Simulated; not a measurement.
The same redistribution along the group B, Al, Ga, In.

Calculated with an electronic-structure code (gas phase, PBE0-D4/def2-TZVP geometries, no zero-point term in ΔE). CBS: MP2 limit from def2 TZ/QZ plus the TZ coupled-cluster correction, frozen cores. Elements past krypton have def2 core potentials. For In outer-core shells are correlated without core-valence functions, which leaves a few kJ/mol of doubt a bond. Each species was taken in one conformer, which may not be the lowest.

(1) Order these by ΔE at CCSD(T)/CBS, lowest first. (Estimate.)
A. `O=C=NB(Cl)Cl` + `O[SiH](O)S[SiH3]` → `O=C=NBCl` + `O[SiH](O)S[SiH2]Cl`
B. `O=C=[N][In]([Cl])[Cl]` + `O[SiH](O)S[SiH3]` → `O=C=[N][InH][Cl]` + `O[SiH](O)S[SiH2]Cl`
C. `O=C=[N][Al]([Cl])[Cl]` + `O[SiH](O)S[SiH3]` → `O=C=[N][AlH][Cl]` + `O[SiH](O)S[SiH2]Cl`

Largest T1 diagnostic: 0.016, for `O=C=NBCl`.

Results:

(1) A (-0.27 eV), B (-0.03 eV), C (+0.57 eV).

Wall-clock times of runs on species here: PBE0-D4/def2-TZVP vibrational analysis (8 runs), 45 s to 2.9 min each. They ran on 2 to 4 threads of Arm Neoverse V2 (where recorded), plus one NVIDIA H100 GPU for one of the runs. Some shared hosts and GPUs; development build.
